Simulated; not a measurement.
A set of 12 reactions (substitution), with CCSD(T)/CBS values in kJ/mol:

```tsv
reaction	ΔE
`C[O][Ge][F]` + `CNCN` → `CNCNC` + `[OH][Ge][F]`	-22.7
`B[CH2][AlH][OH]` + H–F → `[OH][AlH][CH2]F` + BH₃	172.2
`B[CH2][Al]([CH3])[CH3]` + `B[NH][AlH2]` → `BC[N](B)[AlH2]` + `[CH3][AlH][CH3]`	130.3
`C/C(Cl)=C\O` + CH₃NH₂ → `CNC` + `O/C=C\Cl`	25.4
`[CH3][Ga]([SH])[CH2]F` + `CBS` → `CBSCF` + `[CH3][GaH][SH]`	18.3
`CCCCC` + `[SH][SnH3]` → `CC[S][SnH3]` + `CCC`	8.6
`CS[SiH2]O[SiH3]` + `N=C(N)S` → `CSC(=N)N` + `[SiH3]O[SiH2]S`	-6.7
`CC[Si]F` + `N[Si]O` → `CO[Si]N` + `C[Si]F`	36.8
`[CH3][InH][CH3]` + `[SH][SnH]([Cl])[Cl]` → `C[S][SnH]([Cl])[Cl]` + `[CH3][InH2]`	32.0
`N/C(O)=C\O` + H–F → `N/C(F)=C\O` + H₂O	5.0
`OB([SiH3])OCF` + `CCO` → `CCOCF` + `OB(O)[SiH3]`	-18.1
`C=C(C=S)CF` + `[SH][SnH3]` → `FC[S][SnH3]` + `C=CC=S`	25.1
```

Program: an electronic-structure code. Geometries: PBE0-D4/def2-TZVP. ΔE: electronic, gas phase. CCSD(T)/CBS is the MP2 limit (def2-TZVPP, def2-QZVPP) plus CCSD(T) − MP2 in def2-TZVPP, frozen cores. This one scheme is used for every species. Double bonds are as drawn, so ΔE can hold a change between cis and trans. Functionals use def2-TZVPP. B3LYP here is the variant with VWN-RPA as its local correlation; programs differ in this. Elements past krypton have def2 core potentials. For Ga, Ge, In, Sn outer-core shells are correlated without core-valence functions, which leaves a few kJ/mol of doubt a bond. Scalar relativity is left out up to krypton. Each species was taken in one conformer, which may not be the lowest.

(1) Give the mean, mean absolute and largest difference (level minus CCSD(T)/CBS, kJ/mol) for: PBE-D4, r2SCAN-D4, B3LYP-D4, ωB97M-V, B2PLYP, PBE, r2SCAN, MP2/def2-TZVPP, SCS-MP2/def2-TZVPP, HF/def2-QZVPP, SCS-MP2/def2-QZVPP, HF/CBS(def2), MP2/CBS(def2), CCSD/CBS(def2). (Best estimate.)

The largest T1 diagnostic in the set is 0.016, for `C=CC=S` (customary mark 0.02).

CCSD(T)/CBS is a level of theory with its own doubt, and the functionals carry their triple-zeta basis error, so these figures describe this set and don't rank the functionals.

## Answers

(1) Computed: 
```tsv
level	mean	mean absolute	largest
PBE-D4	-2.6	3.2	-7.5
r2SCAN-D4	-1.8	3.0	-5.8
B3LYP-D4	-3.8	4.8	-16.6
ωB97M-V	-2.2	2.9	-9.5
B2PLYP	-2.3	3.0	-13.2
PBE	-2.9	3.6	-6.1
r2SCAN	-1.9	3.2	-6.4
MP2/def2-TZVPP	1.8	2.9	8.8
SCS-MP2/def2-TZVPP	-0.9	1.8	-8.1
HF/def2-QZVPP	-6.7	9.3	-41.6
SCS-MP2/def2-QZVPP	-0.9	1.2	-5.7
HF/CBS(def2)	-6.7	9.3	-41.6
MP2/CBS(def2)	1.8	3.5	12.5
CCSD/CBS(def2)	-0.4	1.2	-4.9
```

Wall-clock times of runs on species here (2 to 17 atoms): PBE-D4/def2-TZVPP single point (46 runs), 0.2 to 6.5 s each on 2 to 4 threads, plus one NVIDIA H100 GPU for one of the runs; CCSD(T)/def2-QZVPP single point (7 runs), 0.75 s to 2 min each on 2 to 4 threads, plus one NVIDIA H100 GPU for 3 of the runs; PBE0-D4/def2-TZVP relaxation (46 runs), 0.76 s to 3.6 min each on 2 to 4 threads, plus one NVIDIA H100 GPU for 3 of the runs; PBE0-D4/def2-TZVP vibrational analysis (34 runs), 0.8 s to 3 min each on 2 to 4 threads, plus one NVIDIA H100 GPU for one of the runs. They ran on various AMD EPYC, Arm Neoverse and Intel Xeon processors (where recorded). Some hosts and some GPUs were shared, and the program was a development build.
